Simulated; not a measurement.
All-electron atom: Ac V in [Xe] 4f14 5d8 6s2 6p5 5f2 (not the ground configuration). All-electron calculation, scalar-relativistic Kohn-Sham, LDA (Slater exchange, Perdew-Wang correlation), spin-polarised, spherical densities, point nucleus; open shells are filled with parallel spins first (spin-orbit coupling, left out, can overturn this in heavy ions). Program: a radial shooting solver on a logarithmic mesh with Libxc functionals.

Unscreened Slater integrals over Kohn-Sham orbitals (eV). They are taken over the spin-up orbitals. Empty in this configuration: 6d.

integral     value
F0(5f,5f)   16.992
F2(5f,5f)   8.5548
F4(5f,5f)   5.5853
F6(5f,5f)   4.0952
F0(5f,6p)   14.665
F2(5f,6p)   6.9891
G2(5f,6p)   5.0446
G4(5f,6p)   3.7052
F0(5f,6s)   16.333
G3(5f,6s)   5.6377
F0(5f,5d)   20.075
F2(5f,5d)   9.3031
F4(5f,5d)   5.9022
G1(5f,5d)   10.744
G3(5f,5d)   6.6187
G5(5f,5d)   4.7138
F0(5f,6d)   11.869
F2(5f,6d)   4.6701
F4(5f,6d)   2.6771
G1(5f,6d)   2.9015
G3(5f,6d)   2.2472
G5(5f,6d)   1.7197
F0(6p,6p)   13.438
F2(6p,6p)   7.4004
F0(6p,6s)   14.479
G1(6p,6s)   9.1983
F0(6p,5d)   16.228
F2(6p,5d)   5.6624
G1(6p,5d)   1.7591
G3(6p,5d)   1.6779
F0(6p,6d)   11.300
F2(6p,6d)   5.6796
G1(6p,6d)   6.2532
G3(6p,6d)   3.9974
F0(6s,6s)   15.957
F0(6s,5d)   18.673
G2(6s,5d)   3.3737
F0(6s,6d)   11.795
G2(6s,6d)   3.3000
F0(5d,5d)   25.916
F2(5d,5d)   13.765
F4(5d,5d)   9.3682
F0(5d,6d)   12.655
F2(5d,6d)   3.2526
F4(5d,6d)   1.4828
G0(5d,6d)  0.63525
G2(5d,6d)  0.84031
G4(5d,6d)  0.72358
F0(6d,6d)   10.083
F2(6d,6d)   5.5228
F4(6d,6d)   3.7756

Derived for the open shells (J is the average intra-shell exchange parameter used in DFT+U). 5d: Racah B = F2/49 - 5 F4/441 = 0.1747 eV, C = 35 F4/441 = 0.7435 eV, C/B = 4.26, F4/F2 = 0.681, J = (F2 + F4)/14 = 1.652 eV. 6p: J = F2/5 = 1.480 eV. 5f: F4/F2 = 0.653, F6/F2 = 0.479, J = (286 F2 + 195 F4 + 250 F6)/6435 = 0.7086 eV.

Run time: the run behind this needed 0.47 s (wall time) on one thread (processor not recorded).
